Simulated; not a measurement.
Values are calculated unless marked as measured or tabulated.
The strontium ion Sr2+, 36 electrons, occupied as [Kr].

Code: a radial shooting solver on a logarithmic mesh with Libxc functionals. Model: Dirac Kohn-Sham, RPBE, spin-unpolarised, spherical densities, finite nucleus; Fermi nuclear charge, rms radius 4.224 fm.

Energy parts (hartree):
total: -3179.40581
kinetic: 3275.04879
electron-nucleus: -7653.55963
Hartree: 1304.14696
exchange-correlation: -105.04192

Orbitals (lengths in bohr, moments of r in powers of bohr; r(90%) holds 90 % of the orbital's charge):
1s1/2: occ. 2; eigenvalue (hartree) -586.0032; r(90%) 0.0701; <r^4> 0.00001102; <r> 0.03916
2s1/2: occ. 2; eigenvalue (hartree) -79.78410; r(90%) 0.267; <r^4> 0.002119; <r> 0.1722
2p1/2: occ. 2; eigenvalue (hartree) -72.64080; r(90%) 0.241; <r^4> 0.001435; <r> 0.1475
2p3/2: occ. 4; eigenvalue (hartree) -70.12722; r(90%) 0.247; <r^4> 0.001574; <r> 0.1517
3s1/2: occ. 2; eigenvalue (hartree) -12.78038; r(90%) 0.729; <r^4> 0.1210; <r> 0.4917
3p1/2: occ. 2; eigenvalue (hartree) -10.18707; r(90%) 0.747; <r^4> 0.1323; <r> 0.4912
3p3/2: occ. 4; eigenvalue (hartree) -9.80174; r(90%) 0.762; <r^4> 0.1435; <r> 0.5016
3d3/2: occ. 4; eigenvalue (hartree) -5.25589; r(90%) 0.804; <r^4> 0.1838; <r> 0.4959
3d5/2: occ. 6; eigenvalue (hartree) -5.18862; r(90%) 0.809; <r^4> 0.1891; <r> 0.4996
4s1/2: occ. 2; eigenvalue (hartree) -2.00908; r(90%) 1.98; <r^4> 6.625; <r> 1.353
4p1/2: occ. 2; eigenvalue (hartree) -1.37004; r(90%) 2.28; <r^4> 11.59; <r> 1.528
4p3/2: occ. 4; eigenvalue (hartree) -1.32682; r(90%) 2.33; <r^4> 12.56; <r> 1.559

The highest occupied level is 4p3/2 at -36.105 eV. For comparison, the ionisation energy in NIST's Atomic Spectra Database is 42.884 eV (measured). In exact Kohn-Sham theory the highest level is minus the ionisation energy, but local and semilocal functionals leave it too shallow, through self-interaction and a potential that decays too fast; potentials with the right tail come closer. The density falls to 0.001 e/bohr^3 at r = 3.34 bohr. The electron density at the nucleus is 6.101e+04 e/bohr^3. Summed over all electrons, <r^2> = 26.23 bohr^2, which gives a Langevin (diamagnetic) susceptibility term of -20.8 x 10^-6 cm^3/mol.

Time and hardware: the run behind this needed 0.13 s (wall time) on one thread (processor not recorded).
